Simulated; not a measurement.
The gradient vanishes at this geometry of [ZrH3]+ (point group D3h).

```xyz
4

Zr     0.0000     0.0000     0.0000
H      1.7997     0.0000     0.0000
H     -0.8999     1.5586     0.0000
H     -0.8999    -1.5586     0.0000
```
Charge +1, spin multiplicity 1.

Question: A frequency calculation with PBE/def2-TZVP with def2 ECPs, restricted follows. What does it show?

Answer: First-order saddle, 538i cm⁻¹. Vibrational wavenumbers (cm⁻¹): 538i, 860, 860, 1775, 1775, 1787. The lowest imaginary mode moves mainly H2, H3, H4. Stepping along it and relaxing lowers the energy by 6.57 kcal/mol: the bonds are kept, in a shape that is pyramidal, angles summing to 314° (that point against this one: sorted bond angles differing by up to 15°), and the point group is then C3v (minimum).
